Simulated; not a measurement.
Problem. Species: At3+. Configuration: [Hg] 6p2. All-electron calculation, scalar-relativistic Kohn-Sham, LDA (Slater exchange, Perdew-Wang correlation), spin-polarised, spherical densities, finite nucleus; open shells are filled with parallel spins first (spin-orbit coupling, left out, can overturn this in heavy ions); Fermi nuclear charge, rms radius 5.5391 fm. Program: a radial shooting solver on a logarithmic mesh with Libxc functionals. Some entries of the table are withheld. Estimate them.

orbital,occ.,eigenvalue (eV),<r^2> (bohr^2),<r> (bohr)
1s up,1,-95814.35,0.0003257,0.01530
1s down,1,-95814.29,0.0003257,0.01530
2s up,1,-17398.49,0.004916,0.06435
2s down,1,-17398.46,0.004916,0.06435
2p up,3,-14815.03,0.004238,0.05884
2p down,3,-14814.99,0.004238,0.05884
3s up,1,-4267.928,0.03156,0.1661
3s down,1,-4267.895,0.03156,0.1661
3p up,3,-3534.630,0.03297,0.1686
3p down,3,-3534.593,0.03297,0.1686
3d up,5,-2817.822,0.02732,0.1529
3d down,5,-2817.788,0.02732,0.1529
4s up,1,-1027.633,0.1491,0.3636
4s down,1,-1027.581,0.1491,0.3636
4p up,3,-787.2947,0.1716,0.3887
4p down,3,-787.2377,0.1716,0.3887
4d up,5,-519.0492,0.1906,0.4066
4d down,5,-518.9868,0.1906,0.4066
4f up,7,-225.3665,0.2071,0.4177
4f down,7,-225.2988,0.2071,0.4177
5s up,1,-216.9188,0.6948,0.7879
5s down,1,-216.7758,0.6945,0.7878
5p up,3,-147.2423,0.8996,0.8941
5p down,3,-147.0756,0.8978,0.8934
5d up,5,-69.9123,(1),1.117
5d down,5,-69.5596,(2),1.111
6s up,1,-48.2356,3.814,1.849
6s down,1,-46.9197,3.776,1.839
6p up,2,-33.2971,(3),2.246
6p down,0,-31.7932,(4),2.252

Solution. 
(1) 5d up <r^2> (bohr^2): 1.429
(2) 5d down <r^2> (bohr^2): 1.413
(3) 6p up <r^2> (bohr^2): 5.632
(4) 6p down <r^2> (bohr^2): 5.676

The calculation behind this took 0.59 s (wall time) on one thread (processor not recorded).
